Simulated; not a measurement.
Series: H-ended zinc-blende InP [110] rods of face-fused cages. All species are isolated molecules in the gas phase. Each species was relaxed from one start; no search for lower structures was made at this level. In the def2 sets, heavy atoms carry core potentials.

Level of theory: the program with PBE-D3(BJ)/def2-SVP. All candidates: neutral, multiplicity 1.

| Item | Result |
|---|---|
| HOMO–LUMO gap | 2.32 eV |
| HOMO | -5.15 eV |
| dipole moment | 22.07 D |

**Question.** Name which member has these values.
A. In19P19H44 rod of 8 cages
B. In11P11H28 rod of 4 cages
C. In7P7H20 rod of 2 cages
D. In15P15H36 rod of 6 cages

**Answer.** B, In11P11H28 rod of 4 cages. The others give In19P19H44 rod of 8 cages: 1.10 eV, -4.62 eV, 48.30 D; In15P15H36 rod of 6 cages: 1.61 eV, -4.85 eV, 34.49 D; In7P7H20 rod of 2 cages: 3.47 eV, -5.62 eV, 10.97 D
